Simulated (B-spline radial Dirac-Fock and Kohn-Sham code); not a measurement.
# Photoelectron lines of O²⁻ at 349 eV

System: oxygen as O²⁻ in the configuration [He] 2s2 2p6, inside a Watson sphere of charge +2 and radius 1.42 Å (a model of the Madelung potential; inside it an electron's potential energy is lowered by 20.3 eV).

Input file task.json (cfg lists n, l and occupation; rrms is the nuclear radius in fm):

```json
{"items": [{
  "Z": 8,
  "q": -2,
  "cfg": [[1, 0, 2], [2, 0, 2], [2, 1, 6]],
  "A": 16,
  "rrms": 2.6991,
  "watson": [2, 1.42],
  "do": ["binding", "quiet", "photo"],
  "hv": [60, 63.5, 77.1, 80, 82.1, 300, 349.0, 600, 1000, 2160.0, 4000, 4810.0, 5414.7, 32500.0, 60400.0, 100000]
}]}
```

Launch: `python xray_run.py task.json out`

Calculated with an atomic code on a B-spline grid, using independent-particle photoionisation in a Dirac-Hartree-Slater potential with a Latter tail, all multipoles, thresholds from Dirac-Fock ΔSCF. The asymmetry parameter β is from the dipole term alone. Kinetic energies are from the vacuum level.

The last column is dσ/dΩ = σ/(4π) · [1 + β P₂(cos θ)] at θ = 0° from the polarisation vector of linearly polarised light.

| subshell | electrons | binding (eV) | kinetic (eV) | σ (kb) | β | dσ/dΩ (kb/sr) |
| --- | --- | --- | --- | --- | --- | --- |
| 2s | 2 | 26.57 | 322.4 | 55.9 | 2.00 | 13.3 |
| 2p1/2 | 2 | 7.87 | 341.1 | 11.9 | 1.16 | 2.05 |
| 2p3/2 | 4 | 7.85 | 341.1 | 23.6 | 1.16 | 4.06 |

Branching ratios of the spin-orbit partners (statistical value in brackets): 2p 1.98 (2.00).
